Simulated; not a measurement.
Consider the formal exchange of groups at the Si–Cl bond: `[AlH2][SiH2]Cl` + `C=C` → `C=C[SiH2][AlH2]` + HCl.

Gas-phase electronic energies from the program, PBE0-D4/def2-TZVP geometries. CCSD(T)/CBS adds triple-zeta CCSD(T) − MP2 to the extrapolated MP2 energy (def2 sets, frozen cores). This one scheme is used for every species. One conformer a species, not always the lowest.

```json
{"species": "`[AlH2][SiH2]Cl`", "CCSD(T)/CBS(def2) energy (Eh)": "-993.29495"}
{"species": "`C=C`", "CCSD(T)/CBS(def2) energy (Eh)": "-78.48111"}
{"species": "`C=C[SiH2][AlH2]`", "CCSD(T)/CBS(def2) energy (Eh)": "-611.35956"}
{"species": "HCl", "CCSD(T)/CBS(def2) energy (Eh)": "-460.38127"}
```

(1) Work out ΔE.

Largest T1 diagnostic among the species: 0.012.

## Answers

(1) ΔE = (-611.35956) + (-460.38127) − (-993.29495) − (-78.48111) = 0.03523 Eh = +92.5 kJ/mol.

At CCSD(T), def2-SVP lies −9.5 kJ/mol from the extrapolated value and def2-TZVPP −4.6 kJ/mol. From BLYP to BHLYP (50 % exact exchange), in def2-TZVPP and without D4, ΔE moves by +5.4 kJ/mol. Leaving LDA and LC-ωPBE aside and taking each functional with its dispersion term where it has one, the values, not all of them listed here, spread over 13.1 kJ/mol, from revPBE-D4 to BHLYP-D4. LDA lies −7.8 kJ/mol from PBE without D4.

Wall times of runs on species here (2 to 11 atoms): CCSD(T)/def2-SVP single point (4 runs), 0.1 to 3.8 s each; PBE0-D4/def2-TZVP vibrational analysis (4 runs), 1.5 s to 3.4 min each. They ran on 2 threads of AMD EPYC 7R13 or Arm Neoverse V1 (where recorded). Some hosts were shared with other jobs. The program was a development build.
